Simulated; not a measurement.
Neutral curium, configuration [Rn] 5f7 6d1 7s1 7d1 (not the ground configuration). All-electron calculation, Dirac Kohn-Sham, Wu-Cohen GGA, spin-unpolarised, spherical densities, point nucleus; open shells fill j = l - 1/2 first. Program: a radial shooting solver on a logarithmic mesh with Libxc functionals.

Unscreened Slater integrals over Kohn-Sham orbitals (eV). Large and small components are both included. Empty in this configuration: 6d5/2.

\begin{tabular}{lr}
integral & value \\ \hline
F0(7d3/2,7d3/2) & 2.1007 \\
F2(7d3/2,7d3/2) & 1.1818 \\
F0(7d3/2,6d3/2) & 2.6541 \\
F2(7d3/2,6d3/2) & 0.34070 \\
G0(7d3/2,6d3/2) & 0.072623 \\
G2(7d3/2,6d3/2) & 0.084496 \\
F0(7d3/2,7s1/2) & 2.6215 \\
G2(7d3/2,7s1/2) & 0.067251 \\
F0(7d3/2,5f7/2) & 2.7150 \\
F2(7d3/2,5f7/2) & 0.14420 \\
G3(7d3/2,5f7/2) & 0.041613 \\
G5(7d3/2,5f7/2) & 0.031911 \\
F0(7d3/2,6d5/2) & 2.6473 \\
F2(7d3/2,6d5/2) & 0.36647 \\
G2(7d3/2,6d5/2) & 0.086700 \\
G4(7d3/2,6d5/2) & 0.068038 \\
F0(6d3/2,6d3/2) & 8.9727 \\
F2(6d3/2,6d3/2) & 4.6416 \\
F0(6d3/2,7s1/2) & 7.6268 \\
G2(6d3/2,7s1/2) & 2.9341 \\
F0(6d3/2,5f7/2) & 11.228 \\
F2(6d3/2,5f7/2) & 3.6177 \\
G3(6d3/2,5f7/2) & 1.6332 \\
G5(6d3/2,5f7/2) & 1.2099 \\
F0(6d3/2,6d5/2) & 8.7012 \\
F2(6d3/2,6d5/2) & 4.4852 \\
G2(6d3/2,6d5/2) & 4.4738 \\
G4(6d3/2,6d5/2) & 2.9316 \\
F0(7s1/2,7s1/2) & 6.9107 \\
F0(7s1/2,5f7/2) & 8.7058 \\
G3(7s1/2,5f7/2) & 0.56180 \\
F0(7s1/2,6d5/2) & 7.4784 \\
G2(7s1/2,6d5/2) & 3.1079 \\
F0(5f7/2,5f7/2) & 19.835 \\
F2(5f7/2,5f7/2) & 9.6980 \\
F4(5f7/2,5f7/2) & 6.2810 \\
F6(5f7/2,5f7/2) & 4.5933 \\
F0(5f7/2,6d5/2) & 10.672 \\
F2(5f7/2,6d5/2) & 3.2536 \\
F4(5f7/2,6d5/2) & 1.6902 \\
G1(5f7/2,6d5/2) & 1.9175 \\
G3(5f7/2,6d5/2) & 1.3931 \\
G5(5f7/2,6d5/2) & 1.0363 \\
F0(6d5/2,6d5/2) & 8.4548 \\
F2(6d5/2,6d5/2) & 4.3631 \\
F4(6d5/2,6d5/2) & 2.8558 \\
\end{tabular}

Run time: the run behind this took 0.32 s (wall time) on one thread (processor not recorded).
